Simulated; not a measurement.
Reactions of `F[SiH2][SbH2]`.

Calculated with an electronic-structure code (gas phase, PBE0-D4/def2-TZVP geometries, no zero-point term in ΔE). CCSD(T)/CBS is the MP2 limit (def2-TZVPP, def2-QZVPP) plus CCSD(T) − MP2 in def2-TZVPP, frozen cores. This one scheme is used for every species. def2 core potentials past Kr. For Sb outer-core shells are correlated without core-valence functions, which leaves a few kJ/mol of doubt a bond. One conformer a species, not always the lowest.

| reaction | CCSD(T)/CBS(def2) (eV) |
| --- | --- |
| `F[SiH2][SbH2]` + `N[Si](F)(Cl)Cl` → `F[SiH2]N[Si](F)(Cl)Cl` + `[SbH3]` | -0.47 |
| `F[SiH2][SbH2]` + `CC(Cl)CCl` → `ClC[SiH2][SbH2]` + `CC(F)Cl` | 1.83 |
| `F[SiH2][SbH2]` + `[CH3][AlH][OH]` → `[CH3][AlH][SiH2][SbH2]` + `OF` | 6.86 |
| `F[SiH2][SbH2]` + `[SiH3][SiH2]N[SiH2]Cl` → `F[SiH2]N[SiH2][SiH3]` + `Cl[SiH2][SbH2]` | ? |
| `F[SiH2][SbH2]` + `C=S` → `F[SiH2]C=S` + `[SbH3]` | 0.27 |
| `F[SiH2][SbH2]` + `N=CF` → `F/C=N/[SiH2]F` + `[SbH3]` | ? |
| `F[SiH2][SbH2]` + `C#CBO` → `O[BH][SbH2]` + `C#C[SiH2]F` | 0.36 |
| `F[SiH2][SbH2]` + `CO[CH2][AlH][OH]` → `[OH][AlH][CH2]O[SiH2]F` + `[CH3][SbH2]` | -1.52 |
| `F[SiH2][SbH2]` + `CB(C)[SiH2]N` → `CB(C)[SiH2]F` + `N[SiH2][SbH2]` | -0.12 |
| `F[SiH2][SbH2]` + `N[SiH](F)S` → `N[SiH2][SbH2]` + `F[SiH](F)S` | ? |

Task: Fill in the missing values. (An estimate is asked.)

Result: Computed: `F[SiH2][SbH2]` + `[SiH3][SiH2]N[SiH2]Cl` → `F[SiH2]N[SiH2][SiH3]` + `Cl[SiH2][SbH2]`: -0.14 eV; `F[SiH2][SbH2]` + `N=CF` → `F/C=N/[SiH2]F` + `[SbH3]`: -0.38 eV; `F[SiH2][SbH2]` + `N[SiH](F)S` → `N[SiH2][SbH2]` + `F[SiH](F)S`: +0.07 eV.

Largest T1 diagnostic: 0.016, for `C=S`.

Wall-clock times of runs on species here (3 to 15 atoms): PBE0-D4/def2-TZVPP single point (28 runs), 0.3 to 13 s each on 2 to 4 threads, plus one NVIDIA H100 GPU for one of the runs; PBE0-D4/def2-TZVP vibrational analysis (25 runs), 3.3 s to 6.3 min each on 2 to 4 threads, plus one NVIDIA H100 GPU for one of the runs. They ran on various AMD EPYC, Arm Neoverse and Intel Xeon processors (where recorded). Some hosts and some GPUs were shared, so the times are rough. The program was a development build.
